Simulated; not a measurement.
C₆H₉ClGe⁻, that is GeCl(vinyl)3 with one electron more. Total charge -1; doublet. Geometry B3LYP-D4/def2-SVP, that of the neutral singlet; atoms count from 1.

```csv
atom,x (Å),y (Å),z (Å)
Ge1,0.000,0.004,0.006
Cl2,0.082,-0.492,-2.134
C3,1.827,-0.063,0.678
C4,2.889,-0.370,-0.073
H5,1.968,0.169,1.742
H6,2.789,-0.608,-1.137
H7,3.902,-0.396,0.344
C8,-1.133,-1.330,0.858
C9,-1.716,-2.342,0.207
H10,-1.287,-1.225,1.941
H11,-1.587,-2.479,-0.871
H12,-2.348,-3.073,0.724
C13,-0.757,1.793,0.149
C14,-1.147,2.526,-0.898
H15,-0.859,2.204,1.163
H16,-1.059,2.152,-1.924
H17,-1.566,3.531,-0.775
```

The highest occupied level of the charge -1 doublet lies above zero (up to 2.69 eV). By energy differences it is unbound by 1.07 eV (vertical, against the charge 0 singlet, at PBE0-D4/def2-SVP) and held by the finite basis.

Q: Estimate the Mulliken populations from the PBE0/def2-SVP orbitals of the program.

A: 
```tsv
atom	charge (e)	spin (α − β)
Ge1	0.63	0.08
Cl2	-0.37	0.00
C3	-0.25	0.09
C4	-0.14	0.17
H5	0.00	0.00
H6	0.02	-0.01
H7	-0.01	-0.01
C8	-0.25	0.08
C9	-0.14	0.16
H10	0.00	0.00
H11	0.02	-0.01
H12	-0.01	-0.01
C13	-0.29	0.10
C14	-0.18	0.42
H15	-0.01	-0.01
H16	0.00	-0.02
H17	-0.03	-0.03
```
Mulliken values depend strongly on the basis.

Q: Where does the spin sit?

A: Summed by element: Ge 0.08, Cl 0.00, C 1.02, H -0.09, of 1 unpaired in all. Largest on single atoms: C14 0.42, C4 0.17, C9 0.16.

Q: And the Mayer bond orders between heavy atoms (over 0.3)?

A: Ge1–Cl2 0.88 (2.20 Å); Ge1–C3 0.94 (1.95 Å); Ge1–C8 0.93 (1.95 Å); Ge1–C13 1.08 (1.95 Å); C3–C4 1.83 (1.34 Å); C8–C9 1.83 (1.34 Å); C13–C14 1.64 (1.34 Å).
